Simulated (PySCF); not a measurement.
# How methods differ on the ionisation energy of Th⁴⁶⁺

Th⁴⁶⁺ [Kr] 4d8 [4d3/2^4 4d5/2^4, M_J = 4] → Th⁴⁷⁺ [Kr] 4d7 [4d3/2^4 4d5/2^3, M_J = 9/2], as a difference of total energies. All numbers are calculated (PySCF 2.14, the two-component X2C-1e Hamiltonian, in an uncontracted even-tempered set (16 s from 6.3 bohr⁻², ratio 2.8; 14 p from 8.2 bohr⁻², ratio 2.8; 9 d from 8.2 bohr⁻², ratio 2.8; 3 f from 35 bohr⁻², ratio 3)). Correlated levels: [Ar] 3d10 frozen; the 90 highest virtual spinors dropped. "Screened" scales the spin-orbit matrix elements by Boettger's factors to mimic the two-electron term; Breit and QED terms are absent.

| method | ionisation energy (eV) |
| --- | --- |
| GHF (spin-free) | 2543.8 |
| GMP2 (spin-free) | 2544.2 |
| GHF (screened spin-orbit) | 2524.0 |
| GMP2 (screened spin-orbit) | 2524.3 |

Breit and QED terms and the two-electron picture change are absent.

The spin-free rows relax to the high-spin LS determinant and lack the spin-orbit shift.

The labels give the starting determinants; with spin-orbit coupling the two ends relaxed to ⟨J²⟩ = 20.00, ⟨L²⟩ = 13.40, ⟨S²⟩ = 1.91 and ⟨J²⟩ = 24.75, ⟨L²⟩ = 16.42, ⟨S²⟩ = 2.61.

For comparison: 2524 ± 4 eV (theoretical estimate listed by NIST; NIST Atomic Spectra Database, ionization energies).
